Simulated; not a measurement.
**Reading a saddle point**

A first-order saddle point of C3H9NSi, singlet, PBE0-D4/def2-TZVP, with one imaginary mode of 803i cm⁻¹:

Si1  (-1.478, -0.230, 1.297)
C2  (0.541, -0.962, 0.547)
H3  (-2.708, -0.580, 0.541)
H4  (-1.433, -1.317, 2.338)
H5  (-1.557, 0.993, 2.138)
N6  (-0.852, 0.903, -0.264)
C7  (0.202, 0.605, -0.736)
C8  (1.220, 0.886, -1.749)
H9  (-0.232, -1.294, -0.129)
H10  (1.162, -1.788, 0.900)
H11  (0.685, -0.066, 1.130)
H12  (0.923, 1.750, -2.348)
H13  (2.179, 1.083, -1.269)
H14  (1.348, 0.017, -2.397)
(Å)

Program: an electronic-structure code. Basis: def2-TZVPP and def2-QZVPP. Cores are frozen in the correlated methods. Extrapolation: Hartree–Fock as exp(−7.88 √X), correlation as X^−2.97.

(1) Which contacts change along the imaginary mode, and what lies on either side? (Judge from chemistry; the calculation decides.)

(2) Which side is lower, and how far does the saddle lie above each? (Judge from chemistry; the value comes from the calculation.)

T1 diagnostic: at most 0.015.

Answers

(1) Computed: The step is CH₆Si ([CH3][SiH3]) + C₂H₃N (CC#N) → C₃H₉NSi (CC(C)=N[SiH3]), with the molecules in contact on both sides. Shortening one way: Si1–N6, C2–C7; lengthening the same way: Si1–C2.
| pair | one side (Å) | saddle (Å) | other side (Å) |
| --- | --- | --- | --- |
| Si1–N6 | 3.73 | 2.03 | 1.72 |
| C2–C7 | 4.05 | 2.05 | 1.50 |
| Si1–C2 | 1.86 | 2.27 | 3.33 |

(2) By the calculation: The side with Si1–N6, C2–C7 short is lower by 41.0 kJ/mol; the saddle lies 364.8 kJ/mol above it and 323.7 kJ/mol above the other (CCSD(T) at an estimated basis limit (MP2 extrapolated from triple and quadruple zeta, plus CCSD(T) − MP2 in triple zeta); electronic energies).

Labels in which every atom is bracketed show which atoms are joined, not bond orders.

For scale, one of the runs: CCSD(T)/def2-TZVPP, 292 basis functions, launched by `dft run in.yaml --threads 8 --pin off --events-out ev --progress --plain --max-ram 19148MiB`. Hardware: 8 CPU threads of an Intel Xeon Platinum 8488C, shared host. Wall time 89 s; peak host memory 9.4 GiB.
